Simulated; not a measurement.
Reaction (homolysis of the Si–Si bond): `C[SiH](F)[SiH2]F` → `C[SiH]F`• + `F[SiH2]`•

Computed with an electronic-structure code on PBE0-D4/def2-TZVP structures; ΔE is electronic, products minus reactants. CBS: MP2 limit from def2 TZ/QZ plus the TZ coupled-cluster correction, frozen cores. This one scheme is used for every species. Functionals use def2-TZVPP. HSE06 is defined as in plane-wave codes. No spin–orbit coupling; open shells (•) take unrestricted orbitals. One conformer a species, not always the lowest.

CCSD(T)/CBS gives +340.2 kJ/mol.

(1) Another level gave +323.3 kJ/mol. Which?
A. PBE0-D4/def2-TZVPP
B. SCS-MP2/def2-TZVPP
C. HF/def2-TZVPP
D. HSE06/def2-TZVPP

Largest T1 diagnostic among the species: 0.014.

Answers

(1) A. PBE0-D4 323.3, HF/def2-TZVPP 245.2, HSE06 316.1, SCS-MP2/def2-TZVPP 330.6 kJ/mol.

Leaving LDA and LC-ωPBE aside and taking each functional with its dispersion term where it has one, the values, not all of them listed here, spread over 33.5 kJ/mol, from revPBE-D4 to ωB97X-V. LDA lies +45.2 kJ/mol from PBE without D4, its usual overbinding. From BLYP to BHLYP (50 % exact exchange), in def2-TZVPP and without D4, ΔE moves by +19.8 kJ/mol.

CCSD(T)/CBS has its own doubt, a few kJ/mol and more with outer-core shells, so smaller differences from it don't rank the levels.

Wall times of runs on species here (4 to 11 atoms): revPBE-D4/def2-TZVPP single point (3 runs), 1.9 to 2.7 s each; PBE-D4/def2-TZVPP single point (3 runs), 2.1 to 3 s each; PBE0-D4/def2-TZVP relaxation (3 runs), 10 to 21 s each; CCSD(T)/def2-TZVPP single point (3 runs), 14 s to 2.7 min each. They ran on 2 to 4 threads of Arm Neoverse V1 (where recorded). Some hosts were shared with other jobs. The program was a development build.
